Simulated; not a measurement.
The numbers below are computed, except where a source is named.
Po83+, 1 electrons, occupied as 1s1.

Level of theory: scalar-relativistic Kohn-Sham, exchange-only LDA, spin-polarised, spherical densities, point nucleus; open shells are filled with parallel spins first (spin-orbit coupling, left out, can overturn this in heavy ions) (a radial shooting solver on a logarithmic mesh with Libxc functionals).

Energy parts (eV):
part                  energy
total             -107145.27
kinetic            135595.79
electron-nucleus  -242854.26
Hartree               845.22
exchange             -732.02

Orbitals (lengths in bohr, moments of r in powers of bohr; r(max) is where P^2 peaks):
\begin{tabular}{lrrrr}
orbital & occ. & eigenvalue (eV) & r(max) & <r^2> \\ \hline
1s up & 1 & -106544.1 & 0.009410 & 0.0003280 \\
\end{tabular}

The highest occupied level is 1s up at -106544 eV. The density falls to 0.001 e/bohr^3 at r = 0.11 bohr. Spin moment in Bohr magnetons: 1.

Timing: the calculation behind this needed 0.02 s of wall time on one thread (processor not recorded).
